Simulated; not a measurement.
The numbers below are computed, except where a source is named.
Nb II, 40 electrons, occupied as [Kr] 4d4. Level of theory: non-relativistic Kohn-Sham, TPSS, spin-polarised, spherical densities, point nucleus; open shells are filled with parallel spins first (spin-orbit coupling, left out, can overturn this in heavy ions); meta-GGA in the generalised Kohn-Sham scheme; relativity is left out, which matters for an element this heavy (a radial shooting solver on a logarithmic mesh with Libxc functionals).

Normalised radial functions P(r) = r R(r), r in bohr:

r          3d up    4d up  4d down
0.004511  0.0001   0.0000   0.0000
0.00521   0.0002   0.0001   0.0001
0.006017  0.0003   0.0001   0.0001
0.006949  0.0005   0.0001   0.0001
0.008025  0.0007   0.0002   0.0002
0.009268  0.0011   0.0003   0.0003
0.0107    0.0016   0.0004   0.0004
0.01246   0.0025   0.0006   0.0006
0.01439   0.0037   0.0010   0.0010
0.01662   0.0055   0.0014   0.0014
0.01919   0.0082   0.0022   0.0021
0.02217   0.0122   0.0032   0.0031
0.0256    0.0180   0.0047   0.0046
0.02956   0.0263   0.0069   0.0068
0.03414   0.0382   0.0100   0.0098
0.03943   0.0550   0.0144   0.0142
0.04554   0.0785   0.0205   0.0202
0.05259   0.1108   0.0289   0.0285
0.06122   0.1573   0.0410   0.0404
0.07071   0.2162   0.0563   0.0554
0.08166   0.2924   0.0760   0.0748
0.09431   0.3887   0.1006   0.0991
0.1089    0.5064   0.1306   0.1286
0.1258    0.6454   0.1654   0.1628
0.1453    0.8028   0.2040   0.2008
0.1678    0.9723   0.2441   0.2402
0.1937    1.1436   0.2820   0.2775
0.2238    1.3026   0.3128   0.3078
0.2605    1.4382   0.3309   0.3254
0.3008    1.5174   0.3274   0.3218
0.3474    1.5341   0.2979   0.2924
0.4012    1.4800   0.2383   0.2333
0.4634    1.3579   0.1481   0.1440
0.5351    1.1807   0.0299   0.0272
0.618     0.9678  -0.1096  -0.1106
0.7138    0.7432  -0.2603  -0.2589
0.8243    0.5319  -0.4102  -0.4053
0.952     0.3519  -0.5453  -0.5360
1.099     0.2134  -0.6508  -0.6355
1.28      0.1132  -0.7181  -0.6975
1.478     0.0555  -0.7373  -0.7174
1.707     0.0240  -0.7179  -0.7003
1.971     0.0090  -0.6661  -0.6514
2.277     0.0029  -0.5897  -0.5826
2.629     0.0008  -0.4968  -0.5027
3.037     0.0002  -0.3965  -0.4146
3.507     0.0000  -0.2985  -0.3230
4.05      0.0000  -0.2116  -0.2365
4.678     0.0000  -0.1407  -0.1624
5.445     0.0000  -0.0841  -0.1016
6.289     0.0000  -0.0468  -0.0603
7.263     0.0000  -0.0231  -0.0328
8.388     0.0000  -0.0100  -0.0161
9.687     0.0000  -0.0037  -0.0070
11.19     0.0000  -0.0011  -0.0026

3d up: eigenvalue -205.38 eV, 0 radial nodes, <r> = 0.432 bohr, 90 % of the charge inside 0.692 bohr. 4d up: eigenvalue -10.155 eV, 1 radial node at r = 0.553 bohr, <r> = 2.00 bohr, 90 % of the charge inside 3.22 bohr. 4d down (empty): eigenvalue -7.516 eV, 1 radial node at r = 0.551 bohr, <r> = 2.07 bohr, 90 % of the charge inside 3.40 bohr.

Run time: the calculation behind this took 0.17 s on one thread (processor not recorded).
